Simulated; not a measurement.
One change: `NB(Cl)Br` becomes `CB(Cl)Br`.

PBE0-D4/def2-TZVP geometries, multiplicity 1. Each molecule was computed in one conformer, which needn't be the lowest.

Scalar relativity is left out up to krypton.

```csv
property,`NB(Cl)Br`
size of the dipole moment (B3LYP/def2-TZVPP) / D,2.80
LUMO energy (ωB97M-V/def2-TZVPP) / eV,2.04
HOMO–LUMO gap (B3LYP/def2-TZVPP) / eV,7.83
HOMO energy (PBE0/def2-TZVPP) / eV,-8.30
HOMO–LUMO gap (ωB97M-V/def2-TZVPP) / eV,12.57
HOMO energy (B3LYP/def2-TZVPP) / eV,-8.02
```

Problem. What does the change do to each property? (An estimate is asked.)

Solution. Computed: 
```
                                        property  `CB(Cl)Br`  shift
size of the dipole moment (B3LYP/def2-TZVPP) / D        1.41  -1.39
           LUMO energy (ωB97M-V/def2-TZVPP) / eV        0.69  -1.35
           HOMO–LUMO gap (B3LYP/def2-TZVPP) / eV        6.54  -1.29
              HOMO energy (PBE0/def2-TZVPP) / eV       -8.38  -0.08
         HOMO–LUMO gap (ωB97M-V/def2-TZVPP) / eV       11.30  -1.27
             HOMO energy (B3LYP/def2-TZVPP) / eV       -8.11  -0.09
```

With PBE0 the HOMO falls by 0.08 eV and the LUMO falls by 1.38 eV, so the gap narrows by about 1.30 eV. PBE moves the HOMO by -0.10 eV and ωB97M-V by -0.08 eV. Dipoles are sizes alone; their direction can turn.

B3LYP here is the variant with VWN-RPA as its local correlation; programs differ in this.

Spin–orbit coupling is left out; it splits and shifts lone-pair levels of the heavy atoms by tenths of an eV.

Positive LUMOs are unbound, so they and the gaps depend on the basis.

Wall-clock times of runs on species here (6 to 7 atoms): PBE0-D4/def2-TZVPP single point (2 runs), 2.4 to 4.9 s each; B97M-V/def2-TZVPP single point (2 runs), 6 to 13 s each; wB97M-V/def2-TZVPP single point (2 runs), 6.5 to 16 s each; PBE0-D4/def2-TZVP relaxation (2 runs), 19 to 39 s each; PBE0-D4/def2-TZVP vibrational analysis (2 runs), 72 s to 3.1 min each. They ran on 2 threads (processor not recorded). The program was a development build.
